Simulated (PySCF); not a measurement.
Ranking problems on computed properties.

All species are isolated and taken at one optimised geometry, non-relativistic unless stated. Electronic properties by PySCF.

Dipoles, sizes and rotational constants follow the conformer. The torsions of the flexible species, by atom-mapped SMILES:
- `[CH:1]#[C:2][C@@:3]([CH3:4])([CH:5][CH3:6])[CH:7]=[CH2:8]`: C2–C3–C5–C6 25°, C2–C3–C7–C8 139°
- `[CH3:1][CH2:2][C:3]1=[CH:4][CH:5]=[C:6][CH2:7][CH2:8]1`: C1–C2–C3–C4 -109°
- `[N:1]#[C:2][C:3]#[C:4][C:5]#[C:6][CH:7][C:8]([F:9])([F:10])[F:11]`: C6–C7–C8–F9 16°
- `[CH3:1][CH:2]([CH3:3])[C:4]1=[CH:5][C:6]=[CH:7][CH2:8]1`: C1–C2–C4–C5 -34°

Question: Rank by isotropic g value, lowest first (unrestricted B3LYP/pcH-1, mean-field spin–orbit at GFN2-xTB geometries).
A. `[CH2]C#C[C@@H]1CC(=S)S1` [radical]
B. `CCC1=CC=[C]CC1` [radical]
C. `C#C[C@@](C)([CH]C)C=C` [radical]
D. `CC#C[C]1CC(=S)S1` [radical]
E. `C1[SiH2]C[N]C1` [radical]
F. `[CH2]C1=COC(=S)[C@@H]1C#N` [radical]
G. `[CH]1C[SiH2]CN1` [radical]
H. `CC1=[C]C=CC1(C)C` [radical]

Answer: H (2.00215), B (2.00234), C (2.00260), G (2.00288), A (2.00334), E (2.00429), F (2.00458), D (2.00474).

Question: By how much do the two ends of that ranking differ?

Answer: By 0.00259, between `CC#C[C]1CC(=S)S1` [doublet state] and `CC1=[C]C=CC1(C)C` [doublet state].

Question: Rank by smallest rotational constant, highest first (GFN2-xTB).
A. `N#CC#CC#C[CH]C(F)(F)F` [radical]
B. `CC#C[C]1CC(=S)S1` [radical]
C. `CC1=[C]C=CC1(C)C` [radical]
D. `C#C[C@@](C)([CH]C)C=C` [radical]
E. `C1C(C(C)C)=C[C]=C1` [radical]

Answer: C (1.685 GHz), D (1.430 GHz), E (1.265 GHz), B (0.535 GHz), A (0.303 GHz).

Cost: 10 timed runs behind this (inputs of 12 to 19 atoms) took 26 s to 2.4 min of wall time each (median 84 s), on one thread of various Arm Neoverse and Intel Xeon processors. The hosts were shared with other jobs.
